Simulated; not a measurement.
Trial structure: W(O)2(OH)2 (intended: SMILES [O]=[W](=[O])([OH])[OH]), every atom displaced at random, sigma 0.10 A.

```xyz
7

W      0.6816     0.1217     0.2155
O      1.5712     0.8107    -1.1274
O      1.2685    -0.8382     1.3589
O     -0.5997    -1.1581    -0.9838
H     -0.8778    -1.9158    -1.5787
O     -0.7068     1.1281     0.7524
H     -1.3370     1.8516     1.3631
```
Charge 0, spin multiplicity 1.

Problem. Does this structure survive relaxation with PBE0/def2-TZVP with def2 ECPs, restricted, and what comes out?

Solution. After 26 energy evaluations the energy has fallen by 80.3 kcal/mol and the intended bonds are there. The end point (C2): minimum.

Final geometry:
```xyz
7

W      0.3506     0.0029     0.0416
O      1.4756     0.6396    -1.0695
O      1.1948    -0.6179     1.3859
O     -0.6197    -1.3962    -0.7597
H     -0.5969    -1.6170    -1.6935
O     -0.8023     1.3847     0.5912
H     -1.0021     1.6040     1.5040
```

Spin–orbit coupling is left out, which matters for heavy atoms. Bonds are judged by distance (1.2 times the sum of covalent radii, 1.32 for bridging hydrogen, 1.5 where pieces are held stiffly; atoms across a flat four-ring of two O, N, S or halogen bridges, and doubly bridged s-block atoms, are not joined).
